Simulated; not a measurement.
An input meant for SnCl₂⁺ (charge 1, doublet).

```yaml
crystal:
  periodic: [false, false, false]
  atoms:
    - {symbol: Sn, position_ang: [-0.704726, -0.063968, -0.257797]}
    - {symbol: Cl, position_ang: [-0.136712, 1.705685, 1.050580]}
    - {symbol: Cl, position_ang: [0.841438, -1.641717, -0.792783]}
basis:
  gaussian: {orbitals: ANO-RCC-VTZP}
total_charge: 1
magnetization: {spin_polarized: true, initial_magnetization: 2}
hamiltonian: {xc: {name: PBEsol}, dispersion: d3bj}
scf: {omitted_lower_state_checks: [starts]}
output: {forces: true}
```

```sh
$ dft run in.yaml --threads 4 --pin off --events-out ev --progress --plain --max-ram 3916MiB
```

Shortened log:

```
Error: a molecule whose nuclei and cores have a total charge of 84 cannot have a net charge of 1 together with 2 unpaired electrons
```

(1) What is wrong with this run?

Results:

(1) The number of unpaired electrons doesn't fit the electron count. The input was rejected before any iteration.

Cost: the run behind this (3 atoms in its input) lasted 0.05 s of wall time on 4 threads of Arm Neoverse V1. The host was shared with other jobs. The program was a development build.
